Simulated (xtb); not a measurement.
NO, charge +1, singlet, at a GFN2-xTB geometry (a state made from the parent by changing its charge); xtb 6.7.1 with GFN2-xTB with ALPB(water).

Starting point, a job that works:

The xtb input:
```
$ xtb mol.xyz --gfn 2 --chrg 1 --uhf 0 --alpb water --json

# file mol.xyz
2

N     -0.00000000    -0.00000000    -0.56105301
O      0.00000000     0.00000000     0.49092138
```

It converges to -6.42544 Eh.

Edit:
```diff
-$ xtb mol.xyz --gfn 2 --chrg 1 --uhf 0 --alpb water --json
+$ xtb mol.xyz --gfn 2 --chrg 1 --uhf 0 --alpb bnzene --json
```

What does the program do after this edit?

The solvent name is misspelt. The program stops before any SCF cycle: `-1- solv_model_loadInternalParam: solvent: 'bnzene' is not parametrized`.

Edit:
```diff
-O      0.00000000     0.00000000     0.49092138
+O     0.00000000    0.00000000
```

Predict the outcome of the edited job.

The z coordinate of atom 2 was lost. The program stops before any SCF cycle: `-1- Error: Could not parse coordinates from xyz file`.

Edit:
```diff
-$ xtb mol.xyz --gfn 2 --chrg 1 --uhf 0 --alpb water --json
+$ xtb mol.xyz --gfn 2 --chrg 1 --uhf 0 --json
 # file mol.xyz
-2
+1
```

What does the program do after this edit?

The first line of the XYZ file counts one atom too few, and the solvent option is gone too, so the job is a lone N⁺ with `--uhf 0` in the gas phase. The run doesn't converge: `-1- scf: Self consistent charge iterator did not converge`.

Edit:
```diff
-$ xtb mol.xyz --gfn 2 --chrg 1 --uhf 0 --alpb water --json
+$ xtb mol.xyz --gfn 2 --chrg 1 --uhf 0 --alpb water --charge=0 --json
```

What does the program do after this edit?

An option is misspelt. The program ignores the option; the run is otherwise unchanged.
